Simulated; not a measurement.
`[SiH3][AlH][SnH3]` + `N[CH](F)[GeH3]` → `N[CH](F)[SnH3]` + `[SiH3][AlH][GeH3]`  (redistribution)

Gas-phase electronic energies from the program, PBE0-D4/def2-TZVP geometries. CBS: MP2 limit from def2 TZ/QZ plus the TZ coupled-cluster correction, frozen cores. Functionals use def2-TZVPP. Elements past krypton have def2 core potentials. For Ge, Sn outer-core shells are correlated without core-valence functions, which leaves a few kJ/mol of doubt a bond. Scalar relativity is left out up to krypton. One conformer a species, not always the lowest.

```tsv
species	PBE0-D4 energy (Eh)
`[SiH3][AlH][SnH3]`	-750.17904
`N[CH](F)[GeH3]`	-2272.91627
`N[CH](F)[SnH3]`	-410.45985
`[SiH3][AlH][GeH3]`	-2612.62617
```

Work out ΔE.

ΔE = (-410.45985) + (-2612.62617) − (-750.17904) − (-2272.91627) = 0.00929 Eh = +5.8 kcal/mol. CCSD(T)/CBS gives +6.0 kcal/mol.

Largest T1 diagnostic among the species: 0.014.

In def2-TZVPP, CCSD(T) changes the Hartree–Fock value by −1.5 kcal/mol (the triples alone add −0.3 kcal/mol) and MP2 changes it by −0.8 kcal/mol.

Wall times of runs on species here (10 atoms): PBE0-D4/def2-TZVPP single point (4 runs), 2.1 to 13 s each on 2 to 4 threads; PBE0-D4/def2-TZVP vibrational analysis (2 runs), 2.8 to 7.1 min each on 2 threads. They ran on various Arm Neoverse and Intel Xeon processors. The hosts were shared, so the times are rough. The program was a development build.
